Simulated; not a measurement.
`C[SiH2][SnH2][F]` + H₂O → `[OH][SnH2][F]` + `C[SiH3]`  (formal hydrolysis of the Sn–Si bond)

Gas-phase electronic energies from the program, PBE0-D4/def2-TZVP geometries. CCSD(T)/CBS adds triple-zeta CCSD(T) − MP2 to the extrapolated MP2 energy (def2 sets, frozen cores). This one scheme is used for every species. Functionals use def2-TZVPP. B3LYP here is the variant with VWN-RPA as its local correlation; programs differ in this. Elements past krypton have def2 core potentials. For Sn outer-core shells are correlated without core-valence functions, which leaves a few kJ/mol of doubt a bond. One conformer a species, not always the lowest.

```json
{"level": "PBE-D4", "ΔE (kcal/mol)": "2.8", "difference from CCSD(T)/CBS": "2.2"}
{"level": "r2SCAN-D4", "ΔE (kcal/mol)": "0.2", "difference from CCSD(T)/CBS": "-0.4"}
{"level": "PBE0-D4", "ΔE (kcal/mol)": "3.2", "difference from CCSD(T)/CBS": "2.6"}
{"level": "B3LYP-D4", "ΔE (kcal/mol)": "0.5", "difference from CCSD(T)/CBS": "-0.1"}
{"level": "ωB97X-V", "ΔE (kcal/mol)": "-0.8", "difference from CCSD(T)/CBS": "-1.4"}
{"level": "ωB97M-V", "ΔE (kcal/mol)": "-0.1", "difference from CCSD(T)/CBS": "-0.7"}
{"level": "B2PLYP", "ΔE (kcal/mol)": "-1.6", "difference from CCSD(T)/CBS": "-2.2"}
{"level": "PBE", "ΔE (kcal/mol)": "1.8", "difference from CCSD(T)/CBS": "1.2"}
{"level": "r2SCAN", "ΔE (kcal/mol)": "-0.1", "difference from CCSD(T)/CBS": "-0.7"}
{"level": "PBE0", "ΔE (kcal/mol)": "2.3", "difference from CCSD(T)/CBS": "1.7"}
{"level": "B3LYP", "ΔE (kcal/mol)": "-1.1", "difference from CCSD(T)/CBS": "-1.7"}
{"level": "HF/def2-TZVPP", "ΔE (kcal/mol)": "-3.8", "difference from CCSD(T)/CBS": "-4.4"}
{"level": "MP2/def2-TZVPP", "ΔE (kcal/mol)": "-0.5", "difference from CCSD(T)/CBS": "-1.1"}
{"level": "SCS-MP2/def2-TZVPP", "ΔE (kcal/mol)": "-2.1", "difference from CCSD(T)/CBS": "-2.7"}
{"level": "CCSD/def2-TZVPP", "ΔE (kcal/mol)": "-0.4", "difference from CCSD(T)/CBS": "-1.0"}
{"level": "CCSD(T)/def2-TZVPP", "ΔE (kcal/mol)": "-0.3", "difference from CCSD(T)/CBS": "-0.9"}
{"level": "HF/def2-QZVPP", "ΔE (kcal/mol)": "-4.2", "difference from CCSD(T)/CBS": "-4.8"}
{"level": "MP2/def2-QZVPP", "ΔE (kcal/mol)": "-0.1", "difference from CCSD(T)/CBS": "-0.7"}
{"level": "SCS-MP2/def2-QZVPP", "ΔE (kcal/mol)": "-1.7", "difference from CCSD(T)/CBS": "-2.3"}
{"level": "HF/CBS(def2)", "ΔE (kcal/mol)": "-4.3", "difference from CCSD(T)/CBS": "-4.9"}
{"level": "MP2/CBS(def2)", "ΔE (kcal/mol)": "0.5", "difference from CCSD(T)/CBS": "-0.1"}
{"level": "CCSD/CBS(def2)", "ΔE (kcal/mol)": "0.5", "difference from CCSD(T)/CBS": "-0.1"}
{"level": "CCSD(T)/CBS", "ΔE (kcal/mol)": "0.6", "difference from CCSD(T)/CBS": "0"}
```

Largest T1 diagnostic among the species: 0.014.

In def2-TZVPP, CCSD(T) changes the Hartree–Fock value by +3.5 kcal/mol (the triples alone add +0.1 kcal/mol) and MP2 changes it by +3.4 kcal/mol. The D4 term adds +1.6 kcal/mol with B3LYP and +1.0 kcal/mol with PBE0; it sums over pairs of atoms, weighted by their polarisabilities, and B3LYP, whose exchange is more repulsive, gets the larger term.

CCSD(T)/CBS has its own doubt, a few kJ/mol and more with outer-core shells, so smaller differences from it don't rank the levels.

Wall-clock times of runs on species here (3 to 11 atoms): PBE-D4/def2-TZVPP single point (4 runs), 0.25 to 1.4 s each; B3LYP-D4/def2-TZVPP single point (4 runs), 0.25 to 1.8 s each; r2SCAN-D4/def2-TZVPP single point (4 runs), 0.45 to 2.4 s each; wB97M-V/def2-TZVPP single point (4 runs), 0.55 to 5 s each; PBE0-D4/def2-TZVP relaxation (4 runs), 0.8 to 20 s each; PBE0-D4/def2-TZVP vibrational analysis (3 runs), 0.8 to 45 s each. They ran on 2 to 4 threads of various AMD EPYC and Arm Neoverse processors (where recorded). Some hosts were shared, and the program was a development build.
